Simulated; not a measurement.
# Ligand exchange: BH2(CH3) + SiH3I → BH2I + SiH3(CH3)

Species: BH2(CH3), singlet; SiH3I `[SiH3]I`, singlet; BH2I `BI`, singlet; SiH3(CH3) (methylsilane), singlet. The partners trade CH3 for I: B–CH3 and Si–I bonds give way to B–I and Si–CH3.

Shapes, held fixed at every level: PBE0-D4/def2-TZVP. Programs: an electronic-structure code. The zero-point and thermal change to 298 K, harmonic and unscaled (PBE0-D4/def2-TZVP), is -0.1 kJ/mol.

(1) Estimate ΔH(298 K) of this reaction.

## Answers

(1) The highest level, CCSD(T)/def2-TZVPP, gives ΔH(298 K) = +7.7 kJ/mol; the levels span +7.7 to +21.4. The column of differences is taken from that level and isn't an error. No measured value is set beside it here. For atoms past krypton def2 sets carry core potentials with scalar relativity. Outer-core shells of I are correlated in most correlated rows, in sets that cover them unevenly. Core time is wall time times threads, on shared x86 and Arm servers, and rough.

```json
{"level": "r2SCAN-D4/def2-TZVPP", "kind": "meta-GGA", "ΔH(298 K) (kJ/mol)": "+15.2", "less CCSD(T)/def2-TZVPP": "+7.5", "core time (sum over the molecules)": "19 s"}
{"level": "B3LYP-D4/def2-TZVPP", "kind": "global hybrid", "ΔH(298 K) (kJ/mol)": "+16.1", "less CCSD(T)/def2-TZVPP": "+8.4", "core time (sum over the molecules)": "15 s"}
{"level": "BHLYP-D4/def2-TZVPP", "kind": "global hybrid", "ΔH(298 K) (kJ/mol)": "+21.4", "less CCSD(T)/def2-TZVPP": "+13.7", "core time (sum over the molecules)": "11 s"}
{"level": "PBE0-D4/def2-TZVPP", "kind": "global hybrid", "ΔH(298 K) (kJ/mol)": "+17.0", "less CCSD(T)/def2-TZVPP": "+9.3", "core time (sum over the molecules)": "10 s"}
{"level": "r2SCAN0-D4/def2-TZVPP", "kind": "global hybrid", "ΔH(298 K) (kJ/mol)": "+18.1", "less CCSD(T)/def2-TZVPP": "+10.4", "core time (sum over the molecules)": "17 s"}
{"level": "MP2/def2-TZVPP", "kind": "perturbation theory", "ΔH(298 K) (kJ/mol)": "+9.9", "less CCSD(T)/def2-TZVPP": "+2.2", "core time (sum over the molecules)": "–"}
{"level": "CCSD/def2-SVP", "kind": "coupled cluster or CI", "ΔH(298 K) (kJ/mol)": "+10.4", "less CCSD(T)/def2-TZVPP": "+2.7", "core time (sum over the molecules)": "–"}
{"level": "CCSD(T)/def2-TZVPP", "kind": "coupled cluster or CI", "ΔH(298 K) (kJ/mol)": "+7.7", "less CCSD(T)/def2-TZVPP": "0.0", "core time (sum over the molecules)": "65 s"}
```

Timing: 32 timed runs behind this (inputs of 4 to 8 atoms) took 0.35 to 46 s of wall time each (median 1.4 s), on 2 to 4 threads of Arm Neoverse V1 or Arm Neoverse V2 (where recorded). Of these: CCSD(T)/def2-SVP single point (4 runs), 0.35 to 1.1 s each; PBE0-D4/def2-TZVPP single point (4 runs), 0.55 to 1.5 s each; B3LYP-D4/def2-TZVPP single point (4 runs), 0.75 to 2.4 s each; r2SCAN0-D4/def2-TZVPP single point (4 runs), 1.2 to 2.2 s each; CCSD(T)/def2-TZVPP single point (4 runs), 2.2 to 13 s each; PBE0-D4/def2-TZVP vibrational analysis (4 runs), 7.5 to 46 s each. The times give a sense of scale, and aren't a controlled comparison. Some hosts were shared, so the times are rough. The program was a development build.
